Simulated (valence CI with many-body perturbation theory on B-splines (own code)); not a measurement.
E1 line list for Md⁶⁹⁺

Level of theory: relativistic CI+MBPT: four valence electrons over a frozen Dirac-Fock core [Ar] 3d10, a basis of 11 s, 11 p, 9 d, 7 f, 5 g, 2 h, 1 i functions for each j, with the one-electron correlation potential Σ1 (screened to all orders), the two-electron term Σ2, the three-electron term Σ3, Breit, model QED; selected single and double excitations, second order for the rest (own B-spline code, finite nucleus).

The last digits are not significant, and no measured levels were compared; by estimate large intervals hold to a few tenths of a per cent, small ones and those within an open d or f shell to about a per cent.

Lines 201 to 246 of 246 in falling wavelength, among levels below 1646.9 eV, chosen from the strongest by gf and those to the six lowest levels. Wavelengths and rates use the calculated energies. Electric multipoles are in the length gauge, E1 and E2 with the static RPA response of the core. Weak lines are less certain than strong ones. Lines between different terms over intervals too small for the method are left out, as are lines whose strength nearly cancels. The highest levels of a list are the least certain.

Levels are named by their leading jj configuration (3d3/2^4 stands for four electrons in 3d with j = 3/2), which in mixed levels can hold well under half, so a name can repeat and another be missing. Letters in brackets count levels of one name in rising energy.

| λ vac (Å) | Upper | Lower | A (s⁻¹) | S (a.u.) |
| --- | --- | --- | --- | --- |
| 15.31 | (4s 4p1/2^2 4f5/2) J=2 | (4s^2 4p1/2 4p3/2) J=2 | 7.81e+10 | 6.91e-04 |
| 15.28 | (4s 4p1/2 4p3/2 4d5/2) J=3 [b] | (4s^2 4p1/2 4d3/2) J=2 | 1.37e+09 | 1.69e-05 |
| 15.26 | (4s 4p1/2^2 4f5/2) J=3 | (4s^2 4p1/2 4p3/2) J=2 | 1.97e+09 | 2.42e-05 |
| 15.25 | (4s 4p1/2 4p3/2 4d5/2) J=1 [a] | (4s^2 4p1/2 4d3/2) J=2 | 5.13e+10 | 2.70e-04 |
| 15.21 | (4s 4p1/2 4p3/2 4d3/2) J=1 [d] | (4s 4p1/2^2 4p3/2) J=2 | 9.43e+10 | 4.91e-04 |
| 15.19 | (4s 4p1/2^2 4f5/2) J=2 | (4s^2 4p1/2 4p3/2) J=1 | 2.58e+10 | 2.23e-04 |
| 15.17 | (4s 4p1/2 4p3/2 4d5/2) J=2 [b] | (4s^2 4p1/2 4d3/2) J=2 | 1.45e+12 | 1.25e-02 |
| 15.16 | (4s 4p1/2 4p3/2 4d3/2) J=2 [d] | (4s 4p1/2^2 4p3/2) J=2 | 6.69e+11 | 5.75e-03 |
| 15.08 | (4s 4p1/2 4p3/2 4d5/2) J=3 [c] | (4s^2 4p1/2 4d3/2) J=2 | 1.35e+09 | 1.60e-05 |
| 15.00 | (4s 4p1/2 4p3/2 4d5/2) J=1 [b] | (4s^2 4p1/2 4d3/2) J=2 | 2.75e+09 | 1.37e-05 |
| 14.83 | (4s 4p1/2 4p3/2 4d5/2) J=1 [c] | (4s^2 4p1/2 4d3/2) J=2 | 8.17e+09 | 3.95e-05 |
| 14.79 | (4s 4p1/2 4p3/2 4d5/2) J=2 [c] | (4s^2 4p1/2 4d3/2) J=2 | 7.39e+09 | 5.90e-05 |
| 14.76 | (4s 4p1/2 4p3/2 4d5/2) J=3 [d] | (4s^2 4p1/2 4d3/2) J=2 | 3.83e+09 | 4.26e-05 |
| 14.72 | (4s 4p1/2 4p3/2 4d5/2) J=2 [d] | (4s^2 4p1/2 4d3/2) J=2 | 2.41e+08 | 1.89e-06 |
| 14.58 | (4s 4p1/2 4p3/2 4d5/2) J=2 [a] | (4s 4p1/2^2 4p3/2) J=1 | 9.87e+09 | 7.55e-05 |
| 14.57 | (4s 4p1/2^2 4f7/2) J=3 | (4s^2 4p1/2 4p3/2) J=2 | 1.41e+09 | 1.51e-05 |
| 14.38 | (4s^2 4d3/2^2) J=2 | (4s 4p1/2^2 4p3/2) J=1 | 5.55e+06 | 4.07e-08 |
| 14.30 | (4s 4p1/2 4p3/2 4d5/2) J=1 [a] | (4s 4p1/2^2 4p3/2) J=1 | 3.44e+11 | 1.49e-03 |
| 14.23 | (4s 4p1/2 4p3/2 4d5/2) J=2 [b] | (4s 4p1/2^2 4p3/2) J=1 | 1.78e+11 | 1.26e-03 |
| 14.21 | (4s 4p1/2 4p3/2 4d5/2) J=2 [a] | (4s 4p1/2^2 4p3/2) J=2 | 8.31e+10 | 5.88e-04 |
| 14.13 | (4s^2 4d3/2^2) J=0 | (4s 4p1/2^2 4p3/2) J=1 | 1.01e+10 | 1.40e-05 |
| 14.08 | (4s 4p1/2 4p3/2 4d5/2) J=3 [a] | (4s 4p1/2^2 4p3/2) J=2 | 1.95e+11 | 1.88e-03 |
| 14.08 | (4s 4p1/2 4p3/2 4d5/2) J=1 [b] | (4s 4p1/2^2 4p3/2) J=1 | 6.17e+10 | 2.55e-04 |
| 14.05 | (4s^2 4p3/2 4d5/2) J=2 | (4s^2 4p1/2 4p3/2) J=2 | 2.02e+10 | 1.39e-04 |
| 14.02 | (4s^2 4d3/2^2) J=2 | (4s 4p1/2^2 4p3/2) J=2 | 4.08e+09 | 2.77e-05 |
| 13.97 | (4s 4p1/2 4p3/2 4d5/2) J=3 [b] | (4s 4p1/2^2 4p3/2) J=2 | 9.02e+10 | 8.50e-04 |
| 13.95 | (4s^2 4p3/2 4d5/2) J=2 | (4s^2 4p1/2 4p3/2) J=1 | 7.64e+09 | 5.12e-05 |
| 13.95 | (4s 4p1/2 4p3/2 4d5/2) J=1 [a] | (4s 4p1/2^2 4p3/2) J=2 | 6.87e+09 | 2.76e-05 |
| 13.93 | (4s 4p1/2 4p3/2 4d5/2) J=1 [c] | (4s 4p1/2^2 4p3/2) J=1 | 6.14e+09 | 2.46e-05 |
| 13.92 | (4s 4p1/2 4p3/2 4d5/2) J=0 | (4s 4p1/2^2 4p3/2) J=1 | 8.67e+11 | 1.15e-03 |
| 13.90 | (4s 4p1/2 4p3/2 4d5/2) J=2 [c] | (4s 4p1/2^2 4p3/2) J=1 | 1.39e+09 | 9.19e-06 |
| 13.88 | (4s 4p1/2 4p3/2 4d5/2) J=2 [b] | (4s 4p1/2^2 4p3/2) J=2 | 1.29e+11 | 8.49e-04 |
| 13.83 | (4s 4p1/2 4p3/2 4d5/2) J=2 [d] | (4s 4p1/2^2 4p3/2) J=1 | 8.79e+10 | 5.74e-04 |
| 13.81 | (4s 4p1/2 4p3/2 4d5/2) J=3 [c] | (4s 4p1/2^2 4p3/2) J=2 | 1.50e+11 | 1.37e-03 |
| 13.78 | (4s^2 4p3/2 4d5/2) J=3 | (4s^2 4p1/2 4p3/2) J=2 | 1.22e+10 | 1.11e-04 |
| 13.74 | (4s 4p1/2 4p3/2 4d5/2) J=1 [b] | (4s 4p1/2^2 4p3/2) J=2 | 8.99e+10 | 3.45e-04 |
| 13.70 | (4s^2 4p3/2 4d5/2) J=1 | (4s^2 4p1/2 4p3/2) J=2 | 6.36e+10 | 2.42e-04 |
| 13.60 | (4s^2 4p3/2 4d5/2) J=1 | (4s^2 4p1/2 4p3/2) J=1 | 1.52e+10 | 5.66e-05 |
| 13.59 | (4s 4p1/2 4p3/2 4d5/2) J=1 [c] | (4s 4p1/2^2 4p3/2) J=2 | 8.49e+09 | 3.16e-05 |
| 13.56 | (4s 4p1/2 4p3/2 4d5/2) J=2 [c] | (4s 4p1/2^2 4p3/2) J=2 | 9.66e+09 | 5.95e-05 |
| 13.54 | (4s 4p1/2 4p3/2 4d5/2) J=3 [d] | (4s 4p1/2^2 4p3/2) J=2 | 4.55e+10 | 3.90e-04 |
| 13.50 | (4s 4p1/2 4p3/2 4d5/2) J=2 [d] | (4s 4p1/2^2 4p3/2) J=2 | 1.67e+11 | 1.01e-03 |
| 10.03 | (4s 4p1/2 4p3/2^2) J=1 [a] | (4s^2 4p1/2^2) J=0 | 4.06e+09 | 6.05e-06 |
| 9.996 | (4s 4p1/2 4p3/2^2) J=1 [b] | (4s^2 4p1/2^2) J=0 | 5.67e+09 | 8.39e-06 |
| 9.439 | (4s^2 4p3/2 4d3/2) J=1 | (4s^2 4p1/2^2) J=0 | 5.61e+07 | 6.98e-08 |
| 8.682 | (4s^2 4p3/2 4d5/2) J=1 | (4s^2 4p1/2^2) J=0 | 4.37e+09 | 4.24e-06 |

Timing: the calculation behind this took 2.5 min (wall time) on one thread of Intel Xeon 6975P-C (Granite Rapids). The host was shared with other jobs.
